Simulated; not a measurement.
`CC(C)CCO` + `[OH][InH][F]` → `CC(C)[O][InH][F]` + `CCO`  (substitution at a C–C bond)

Program: an electronic-structure code. Geometries: PBE0-D4/def2-TZVP. ΔE: electronic, gas phase. CCSD(T)/CBS is the MP2 limit (def2-TZVPP, def2-QZVPP) plus CCSD(T) − MP2 in def2-TZVPP, frozen cores. DFT in def2-TZVPP. Elements past krypton have def2 core potentials. For In outer-core shells are correlated without core-valence functions, which leaves a few kJ/mol of doubt a bond. Each species was taken in one conformer, which may not be the lowest.

```tsv
species	PBE0-D4 energy (Eh)
`CC(C)CCO`	-272.77143
`[OH][InH][F]`	-366.34392
`CC(C)[O][InH][F]`	-484.17627
`CCO`	-154.92710
```

(1) Work out ΔE.

Largest T1 diagnostic among the species: 0.017.

## Answers

(1) ΔE = (-484.17627) + (-154.92710) − (-272.77143) − (-366.34392) = 0.01198 Eh = +31.5 kJ/mol. CCSD(T)/CBS gives +32.4 kJ/mol.

In def2-TZVPP, CCSD(T) changes the Hartree–Fock value by +8.8 kJ/mol (the triples alone add −0.4 kJ/mol) and MP2 changes it by +15.1 kJ/mol. From PBE to PBE0 (25 % exact exchange), in def2-TZVPP and without D4, ΔE moves by +3.7 kJ/mol.

Wall-clock time of a run on species here: PBE0-D4/def2-TZVP vibrational analysis, 63 s. It ran on 2 threads (processor not recorded). Development build of the program.
